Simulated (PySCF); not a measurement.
Choosing a molecule for a target property.

Species are written as SMILES; each is one conformer at its optimised geometry, gas phase, non-relativistic unless stated. Electronic properties by PySCF.

The conformers computed, where there is a choice (atom-mapped SMILES and torsion angles):
- `[NH2:1][Si:2]([SiH3:3])([SiH3:4])[CH2:5][SiH3:6]`: N1–Si2–C5–Si6 174°, H–N1–Si2–Si3 -60°, H–N1–Si2–Si3 162°
- `[F:1][C:2]([F:3])([F:4])[P:5]([C:6]#[P:7])[C:8]([F:9])([F:10])[F:11]`: F1–C2–P5–C6 -41°, C2–P5–C8–F9 67°
- `[CH3:1][c:2]1[cH:3][s:4][c:5]([C:6](=[O:7])[Cl:8])[cH:9]1`: S4–C5–C6–O7 2°
- `[CH:1]#[C:2][C:3](=[CH2:4])[c:5]1[cH:6][o:7][n:8][c:9]1[F:10]`: C2–C3–C5–C6 0°
- `[CH2:1]=[N:2][CH2:3][c:4]1[s:5][n:6][cH:7][c:8]1[NH2:9]`: C1–N2–C3–C4 122°, N2–C3–C4–S5 -137°, H–N9–C8–C7 162°, H–N9–C8–C7 29°

Problem. Wanted: smallest rotational constant above 0.56 GHz (GFN2-xTB) and static isotropic polarisability above 120 au (CAM-B3LYP/def2-SVPD), at GFN2-xTB geometries. Which candidate meets both?
A. `C[PH+]1C=CCC=C1`
B. `FC(F)(F)P(C#P)C(F)(F)F`
C. `CC1=CSC(C(=O)Cl)=C1`
D. `N[Si]([SiH3])([SiH3])C[SiH3]`

Solution. D. Computed values:
```csv
species,smallest rotational constant,static isotropic polarisability
FC(F)(F)P(C#P)C(F)(F)F,0.535 GHz,90.6 au
CC1=CSC(C(=O)Cl)=C1,0.595 GHz,106.7 au
N[Si]([SiH3])([SiH3])C[SiH3],0.817 GHz,134.2 au
C[PH+]1C=CCC=C1,1.406 GHz,83.1 au
```

Problem. Wanted: HOMO energy between -8.6 eV and -8.4 eV (CAM-B3LYP/def2-SVPD) and electronic spatial extent ⟨r²⟩ about the centre of nuclear charge below 1900 bohr² (CAM-B3LYP/def2-SVPD), at GFN2-xTB geometries. Which candidate meets both?
A. `C#CC(=C)c1conc1F`
B. `c1(cc(C)cs1)C(Cl)=O`
C. `FC(F)(F)P(C#P)C(F)(F)F`
D. `C[PH+]1C=CCC=C1`
E. `N[Si]([SiH3])([SiH3])C[SiH3]`

Solution. A. Computed values:
```csv
species,HOMO energy,electronic spatial extent ⟨r²⟩ about the centre of nuclear charge
C[PH+]1C=CCC=C1,-13.73 eV,899 bohr²
FC(F)(F)P(C#P)C(F)(F)F,-9.34 eV,1968 bohr²
c1(cc(C)cs1)C(Cl)=O,-8.70 eV,1768 bohr²
C#CC(=C)c1conc1F,-8.52 eV,1393 bohr²
N[Si]([SiH3])([SiH3])C[SiH3],-8.29 eV,1722 bohr²
```

Problem. Wanted: lowest triplet excitation (Tamm–Dancoff) below 3.1 eV (TDA CAM-B3LYP/def2-SVPD) and dipole moment below 3 D (CAM-B3LYP/def2-SVPD), at GFN2-xTB geometries. Which candidate meets both?
A. `C=NCC1=C(N)C=NS1`
B. `C#CC(=C)C1=CON=C1F`
C. `N[Si]([SiH3])([SiH3])C[SiH3]`
D. `FC(F)(F)P(C#P)C(F)(F)F`

Solution. D. Computed values:
```
                     species  lowest triplet excitation (Tamm–Dancoff)  dipole moment
      FC(F)(F)P(C#P)C(F)(F)F                                   2.99 eV         2.34 D
          C#CC(=C)C1=CON=C1F                                   3.17 eV         3.42 D
            C=NCC1=C(N)C=NS1                                   3.34 eV         3.80 D
N[Si]([SiH3])([SiH3])C[SiH3]                                   5.03 eV         1.68 D
```

Problem. Wanted: HOMO–LUMO gap above 9 eV (CAM-B3LYP/def2-SVPD) and lowest singlet excitation above 4 eV (TDDFT CAM-B3LYP/def2-SVPD), at GFN2-xTB geometries. Which candidate meets both?
A. `FC(F)(F)P(C#P)C(F)(F)F`
B. `C[PH+]1C=CCC=C1`
C. `N[Si]([SiH3])([SiH3])C[SiH3]`
D. `CC1=CSC(C(=O)Cl)=C1`

Solution. B. Computed values:
```
                     species  HOMO–LUMO gap  lowest singlet excitation
         CC1=CSC(C(=O)Cl)=C1        7.35 eV                    4.55 eV
      FC(F)(F)P(C#P)C(F)(F)F        7.64 eV                    3.59 eV
N[Si]([SiH3])([SiH3])C[SiH3]        8.77 eV                    5.54 eV
             C[PH+]1C=CCC=C1        9.58 eV                    6.29 eV
```

Run times: 6 timed runs behind this (TDDFT CAM-B3LYP/def2-SVPD; inputs of 11 to 19 atoms) took 82 s to 2.9 min of wall time each (median 2.2 min), on one thread of AMD EPYC or Arm Neoverse V1 (where recorded). Some hosts were shared with other jobs.
